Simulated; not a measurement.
Relaxed structures of C2H4NSi (charge +1), singlet (PBE0-D4/def2-TZVP; forces vanish, vibrations not checked; lower isomers may exist, and structures with a doubtful reference or unclear bonds are left out; Å). Computed with an electronic-structure code (basis: def2-TZVPP); correlated methods freeze the cores.

Task: Rank them by CCSD(T) energy, lowest first, and give each one's height above the lowest. Links in brackets join atoms within 1.22 times the sum of their covalent radii (1.1 for two metals). (To be estimated.)
A.
C₂H₄NSi ([NH2][C]1[CH][SiH]1), total charge +1
```
8
angstrom
C -0.5828 0.1875 0.0068
Si 1.0259 0.7320 -0.1673
C 0.3487 -0.8699 0.1159
N 0.3114 -2.1586 0.3151
H -1.6609 0.2635 0.0561
H 1.1570 -2.7054 0.3510
H 2.1210 1.6940 -0.3762
H -0.5638 -2.6475 0.4392
```
B.
C₂H₄NSi ([CH2][SiH][C][NH]), total charge +1
```
8
angstrom
C -0.9408 1.4139 -0.1520
Si 0.6131 0.7325 -0.1491
C 0.5030 -1.1123 0.1349
N 0.4166 -2.2391 0.3098
H -1.8278 0.8079 -0.0032
H -1.1071 2.4758 -0.3016
H 2.0073 1.1538 -0.3028
H 0.3357 -3.2325 0.4640
```
C.
C₂H₄NSi ([CH][C][SiH][NH2]), total charge +1
```
8
angstrom
C 0.4593 -2.3468 0.3232
Si 0.5056 0.5753 -0.1190
C 0.4356 -1.1524 0.1452
N -0.8796 1.4500 -0.1613
H -1.8016 1.0500 -0.0416
H -0.8979 2.4509 -0.3109
H 1.7624 1.3016 -0.3090
H 0.4748 -3.4069 0.4815
```
D.
C₂H₄NSi ([NH][C][CH][SiH2]), total charge +1
```
8
angstrom
C 0.4815 0.4077 -0.0924
Si -0.9774 1.3443 -0.1391
C 0.4908 -0.9402 0.1097
N 0.4947 -2.0790 0.2808
H -2.2828 0.6913 0.0432
H -0.8884 2.7935 -0.3628
H 1.4540 0.8761 -0.2255
H 0.5169 -3.0699 0.4284
```

Result: By the calculation: C (0.0 kJ/mol), D (75.1 kJ/mol), A (115.8 kJ/mol), B (124.3 kJ/mol). Heights count from the lowest.

The T1 diagnostic stays at or below 0.017. The restricted Hartree–Fock reference is unstable towards an unrestricted one at one or more of these structures.

For scale, one of the runs: CCSD(T)/def2-TZVPP, 191 basis functions, launched by `dft run in.yaml --threads 2 --pin off --events-out ev --progress --plain --max-ram 4352MiB`. The run took 59 s on 2 CPU threads of an Intel Xeon Platinum 8259CL (shared host), with 2 GiB of host memory at its peak.
